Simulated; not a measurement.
Consider the hydrogenolysis of a B–S bond: `BCBS` + H₂ → `BCB` + H₂S.

Program: an electronic-structure code. Geometries: PBE0-D4/def2-TZVP. ΔE: electronic, gas phase. CCSD(T)/CBS is the MP2 limit (def2-TZVPP, def2-QZVPP) plus CCSD(T) − MP2 in def2-TZVPP, frozen cores. This one scheme is used for every species. Functionals use def2-TZVPP. B3LYP here is the variant with VWN-RPA as its local correlation; programs differ in this. HSE06 is defined as in plane-wave codes. One conformer a species, not always the lowest.

```json
{"level": "B3LYP-D4", "ΔE (kJ/mol)": "79.2", "difference from CCSD(T)/CBS": "-0.1"}
{"level": "BHLYP-D4", "ΔE (kJ/mol)": "71.6", "difference from CCSD(T)/CBS": "-7.7"}
{"level": "ωB97M-V", "ΔE (kJ/mol)": "77.2", "difference from CCSD(T)/CBS": "-2.1"}
{"level": "PBE-QIDH", "ΔE (kJ/mol)": "80.5", "difference from CCSD(T)/CBS": "1.2"}
{"level": "PBE", "ΔE (kJ/mol)": "84.8", "difference from CCSD(T)/CBS": "5.5"}
{"level": "r2SCAN0", "ΔE (kJ/mol)": "80.7", "difference from CCSD(T)/CBS": "1.4"}
{"level": "HSE06", "ΔE (kJ/mol)": "78.8", "difference from CCSD(T)/CBS": "-0.5"}
{"level": "CCSD/def2-TZVPP", "ΔE (kJ/mol)": "71.2", "difference from CCSD(T)/CBS": "-8.1"}
{"level": "MP2/def2-QZVPP", "ΔE (kJ/mol)": "86.4", "difference from CCSD(T)/CBS": "7.1"}
{"level": "HF/CBS(def2)", "ΔE (kJ/mol)": "46.5", "difference from CCSD(T)/CBS": "-32.8"}
{"level": "CCSD(T)/CBS", "ΔE (kJ/mol)": "79.3", "difference from CCSD(T)/CBS": "0"}
```

Largest T1 diagnostic among the species: 0.014.

The D4 term adds +9.3 kJ/mol with B3LYP and +5.1 kJ/mol with PBE0; it sums over pairs of atoms, weighted by their polarisabilities, and B3LYP, whose exchange is more repulsive, gets the larger term. From BLYP to BHLYP (50 % exact exchange), in def2-TZVPP and without D4, ΔE moves by −9.4 kJ/mol.

CCSD(T)/CBS has its own doubt, a few kJ/mol and more with outer-core shells, so smaller differences from it don't rank the levels.

Wall times of runs on species here (2 to 10 atoms): PBE0-D4/def2-TZVPP single point (4 runs), 0.05 to 9.6 s each; B97M-V/def2-TZVPP single point (4 runs), 0.15 to 24 s each; CCSD(T)/def2-QZVPP single point (2 runs), 0.15 to 8 s each; BHLYP-D4/def2-TZVPP single point (4 runs), 0.1 to 75 s each; CCSD(T)/def2-TZVPP single point (4 runs), 0.1 s to 2.2 min each; MP2/def2-QZVPP single point (2 runs), 12 to 55 s each. They ran on 2 threads of Arm Neoverse V1 or Intel Xeon at 2.5 GHz (where recorded). Some hosts were shared with other jobs. The program was a development build.
